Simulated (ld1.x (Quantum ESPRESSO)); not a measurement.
# Np (Z = 93): PAW pseudisation with LDA (PZ), scalar-relativistic reference atom.

The input file (ld1.x (Quantum ESPRESSO) 7.5):

```
&input
   title='Np', zed=93., rel=1, dft='PZ', iswitch=3,
   config='[Rn] 5f4 6d1 7s2 7p0',
   nld=4, rlderiv=3.90, eminld=-6.0, emaxld=5.0, deld=0.02
 /
 &inputp
   pseudotype=3, lpaw=.true., tm=.true., lloc=-2, rcloc=3.20,
   nlcc=.true., new_core_ps=.true., rcore=0.85,
   which_augfun='BESSEL', rmatch_augfun=0.90,
   file_pseudopw='Np.UPF', file_wfcaegen='ae.wfc', file_wfcncgen='nc.wfc', file_beta='beta', file_chi='chi', file_wfcusgen='us.wfc'
 /
8
6S  1  0   2.00   0.00  2.10  2.30  0.0
7S  2  0   2.00   0.00  2.10  2.30  0.0
6P  2  1   6.00   0.00  2.50  3.40  0.0
7P  3  1   0.00   0.00  2.50  3.40  0.0
6D  3  2   1.00   0.00  3.25  3.60  0.0
6D  3  2   0.00   0.90  3.25  3.60  0.0
5F  4  3   4.00   0.00  0.95  1.30  0.0
5F  4  3   0.00   1.45  0.95  1.30  0.0
 &test
   configts(1)='5f4 6s2 6p6 6d1 7s2 7p0'
 /
```

Command:

```bash
ld1.x < Np.in > Np.out
```

The program printed (shortened: banner, matrices, multipoles, cross overlaps and the repeated all-electron block are left out):

```
Program LD1 v.7.5
     --------------------------- All-electron run ----------------------------

     Np
     scalar relativistic calculation

     atomic number is 93.00
     dft =PZ   lsd =0 sic =0 latt =0  beta=0.20 tr2=1.0E-14
     Exchange-correlation= PZ
                           (   1   1   0   0   0   0   0)
     mesh =1293 r(mesh) = 101.23054 a.u. xmin = -7.00 dx = 0.01250
     1 Ry =  13.60569312 eV, c = 137.03599908

     n l     nl                  e(Ry)          e(Ha)          e(eV)
     1 0     1S 1( 2.00)     -8756.7741     -4378.3871   -119141.9815
     2 0     2S 1( 2.00)     -1644.2309      -822.1155    -22370.9013
     2 1     2P 1( 6.00)     -1360.2899      -680.1449    -18507.6866
     3 0     3S 1( 2.00)      -416.6640      -208.3320     -5669.0026
     3 1     3P 1( 6.00)      -338.1159      -169.0580     -4600.3017
     4 0     4S 1( 2.00)      -106.8778       -53.4389     -1454.1465
     4 1     4P 1( 6.00)       -81.2432       -40.6216     -1105.3694
     3 2     3D 1(10.00)      -271.2833      -135.6417     -3690.9976
     5 0     5S 1( 2.00)       -23.9685       -11.9843      -326.1085
     5 1     5P 1( 6.00)       -15.9721        -7.9860      -217.3112
     4 2     4D 1(10.00)       -55.9139       -27.9570      -760.7478
     6 0     6S 1( 2.00)        -3.6882        -1.8441       -50.1808
     5 2     5D 1(10.00)        -7.6933        -3.8466      -104.6725
     4 3     4F 1(14.00)       -29.1890       -14.5945      -397.1367
     6 1     6P 1( 6.00)        -1.7732        -0.8866       -24.1256
     5 3     5F 1( 4.00)        -0.3241        -0.1620        -4.4094
     6 2     6D 1( 1.00)        -0.1778        -0.0889        -2.4197
     7 0     7S 1( 2.00)        -0.3292        -0.1646        -4.4792
     7 1     7P 1( 0.00)        -0.0891        -0.0445        -1.2121

     final scf error:  8.1E-15 reached in  31 iterations

     Etot =  -57506.117056 Ry,  -28753.058528 Ha, -782410.581357 eV

     Ekin =   68026.223955 Ry,   34013.111978 Ha,  925543.927450 eV
     Encl = -145962.411428 Ry,  -72981.205714 Ha,-1985919.777378 eV
     Eh   =   21364.143793 Ry,   10682.071896 Ha,  290673.984279 eV
     Exc  =    -934.073376 Ry,    -467.036688 Ha,  -12708.715708 eV

     normalization and overlap integrals

     s(1S/1S) =  1.000000  <r> =   0.0134  <r2> =    0.0003  r(max) =   0.0080
     s(2S/2S) =  1.000000  <r> =   0.0564  <r2> =    0.0038  r(max) =   0.0476
     s(2P/2P) =  1.000000  <r> =   0.0527  <r2> =    0.0034  r(max) =   0.0410
     s(3S/3S) =  1.000000  <r> =   0.1455  <r2> =    0.0243  r(max) =   0.1343
     s(3P/3P) =  1.000000  <r> =   0.1500  <r2> =    0.0261  r(max) =   0.1377
     s(4S/4S) =  1.000000  <r> =   0.3147  <r2> =    0.1117  r(max) =   0.2989
     s(4P/4P) =  1.000000  <r> =   0.3397  <r2> =    0.1310  r(max) =   0.3222
     s(3D/3D) =  1.000000  <r> =   0.1365  <r2> =    0.0218  r(max) =   0.1127
     s(5S/5S) =  1.000000  <r> =   0.6521  <r2> =    0.4753  r(max) =   0.6172
     s(5P/5P) =  1.000000  <r> =   0.7353  <r2> =    0.6067  r(max) =   0.6907
     s(4D/4D) =  1.000000  <r> =   0.3522  <r2> =    0.1427  r(max) =   0.3222
     s(6S/6S) =  1.000000  <r> =   1.4341  <r2> =    2.2978  r(max) =   1.3066
     s(5D/5D) =  1.000000  <r> =   0.8616  <r2> =    0.8431  r(max) =   0.7826
     s(4F/4F) =  1.000000  <r> =   0.3474  <r2> =    0.1411  r(max) =   0.2808
     s(6P/6P) =  1.000000  <r> =   1.7816  <r2> =    3.5776  r(max) =   1.5760
     s(5F/5F) =  1.000000  <r> =   1.4120  <r2> =    2.5103  r(max) =   1.0176
     s(6D/6D) =  1.000000  <r> =   3.2286  <r2> =   12.5563  r(max) =   2.3807
     s(7S/7S) =  1.000000  <r> =   3.9637  <r2> =   17.7717  r(max) =   3.3784
     s(7P/7P) =  1.000000  <r> =   5.9257  <r2> =   40.2828  r(max) =   4.9155

     ------------------------ End of All-electron run ------------------------

     --------------------- Generating PAW atomic setup --------------------

      Generating local potential from pseudized AE potential:
      Matching radius rcloc =   3.2000
      Enforcing V''(0)=0 (lloc=-2)

      Local pseudo, rcloc= 3.214 Estimated cut-off energy=     3.16 Ry

      Computing core charge for nlcc:

       r > 0.85 : true rho core
      Core charge pseudized with two Bessel functions
      Integrated core pseudo-charge :  29.62
      Wfc-us  6S rcutus= 2.322  Estimated cut-off energy=    10.40 Ry
      Wfc-us  7S rcutus= 2.322  Estimated cut-off energy=    20.85 Ry
      Wfc-us  6P rcutus= 3.378  Estimated cut-off energy=     7.79 Ry
      Wfc-us  7P rcutus= 3.378  Estimated cut-off energy=    14.56 Ry
      Wfc-us  6D rcutus= 3.642  Estimated cut-off energy=     8.71 Ry
      Wfc-us  6D rcutus= 3.642  Estimated cut-off energy=    15.95 Ry
      Wfc-us  5F rcutus= 1.307  Estimated cut-off energy=    91.00 Ry
      Wfc-us  5F rcutus= 1.307  Estimated cut-off energy=    97.66 Ry

     Required augmentation: BESSEL   radius:    0.900000
     Suggested rho cutoff for augmentation: 186.99 Ry

     Estimated PAW energy =-1034.147282 Ryd

     ------------------- End of pseudopotential generation -------------------

     Computing logarithmic derivative in   3.90075
     Computing logarithmic derivative in   3.90075
     Computing the partial wave expansion
     R is outside the sphere for l=    0 j= 0.00
     R is outside the sphere for l=    0 j= 0.00
     R is outside the sphere for l=    1 j= 0.00
     R is outside the sphere for l=    1 j= 0.00
     R is outside the sphere for l=    2 j= 0.00
     R is outside the sphere for l=    2 j= 0.00
     R is outside the sphere for l=    3 j= 0.00
     R is outside the sphere for l=    3 j= 0.00

     ---------------------- Testing the pseudopotential ----------------------

     Np
     scalar relativistic calculation

     atomic number is 93.00   valence charge is 15.00
     dft = SLA  PZ   NOGX NOGC   lsd =0 sic =0 latt =0  beta=0.20 tr2=1.0E-14
     mesh =1293 r(mesh) = 101.23054 xmin = -7.00 dx = 0.01250

     n l     nl             e AE (Ry)        e PS (Ry)    De AE-PS (Ry)
     4 3     5F   1( 4.00)       -0.32409       -0.32416        0.00007
     1 0     6S   1( 2.00)       -3.68822       -3.68821       -0.00001
     2 1     6P   1( 6.00)       -1.77320       -1.77329        0.00009
     3 2     6D   1( 1.00)       -0.17785       -0.17787        0.00002
     2 0     7S   1( 2.00)       -0.32921       -0.32920       -0.00001
     3 1     7P   1( 0.00)       -0.08909       -0.08904       -0.00005

     eps = 7.6E-15  iter = 12

     Etot =  -57506.117056 Ry,  -28753.058528 Ha, -782410.581357 eV
     Etotps = -1034.147284 Ry,    -517.073642 Ha,  -14070.290597 eV

     Ekin =     251.787776 Ry,     125.893888 Ha,    3425.747215 eV
     Encl =    -457.342889 Ry,    -228.671444 Ha,   -6222.466995 eV
     Ehrt =     105.480807 Ry,      52.740403 Ha,    1435.139488 eV
     Ecxc =    -934.072979 Ry,    -467.036489 Ha,  -12708.710305 eV
     (Ecc =     -90.290206 Ry,     -45.145103 Ha,   -1228.460840 eV)

     ---------------------- End of pseudopotential test ----------------------
```

Generation and configuration tests took about 1.4 s on one core of a shared server CPU.

Transferability test of the new file with ld1.x, input:

```
&input
   title='Np', zed=93., rel=1, dft='PZ', iswitch=2,
   config='[Rn] 5f4 6d1 7s2 7p0'
 /
 &test
   file_pseudo='Np.UPF', nconf=10,
   configts(1)='5f4 6s2 6p6 6d1 7s2 7p0',
   configts(2)='5f4 6s2 6p6 6d1 7s1 7p0',
   configts(3)='5f4 6s2 6p6 6d1 7s0 7p0',
   configts(4)='5f4 6s2 6p6 6d0 7s0 7p0',
   configts(5)='5f4 6s1 6p6 6d1 7s2 7p0',
   configts(6)='5f3 6s2 6p6 6d2 7s2 7p0',
   configts(7)='5f3 6s2 6p6 6d1 7s2 7p0',
   configts(8)='5f4 6s2 6p6 6d0 7s2 7p1',
   configts(9)='5f4 6s2 6p6 6d1 7s2 7p0', lsdts(9)=1,
   configts(10)='5f4 6s2 6p6 6d1 7s1 7p0', lsdts(10)=1
 /
```

```bash
ld1.x < Np.test.in > Np.test.out
```

Pseudopotential blocks of its output, shortened (energy terms left out):

```
     ---------------------- Testing the pseudopotential ----------------------

     n l     nl             e AE (Ry)        e PS (Ry)    De AE-PS (Ry)
     4 3     5F   1( 4.00)       -0.32409       -0.32416        0.00007
     1 0     6S   1( 2.00)       -3.68822       -3.68821       -0.00001
     2 1     6P   1( 6.00)       -1.77320       -1.77329        0.00009
     3 2     6D   1( 1.00)       -0.17785       -0.17787        0.00002
     2 0     7S   1( 2.00)       -0.32921       -0.32920       -0.00001
     3 1     7P   1( 0.00)       -0.08909       -0.08904       -0.00005

     eps = 5.8E-15  iter = 12

     Etot =  -57506.117056 Ry,  -28753.058528 Ha, -782410.581360 eV
     Etotps = -1034.147284 Ry,    -517.073642 Ha,  -14070.290595 eV

     ---------------------- End of pseudopotential test ----------------------
```

The test run then stopped with an error in new_paw_hamiltonian: “negative rho”.
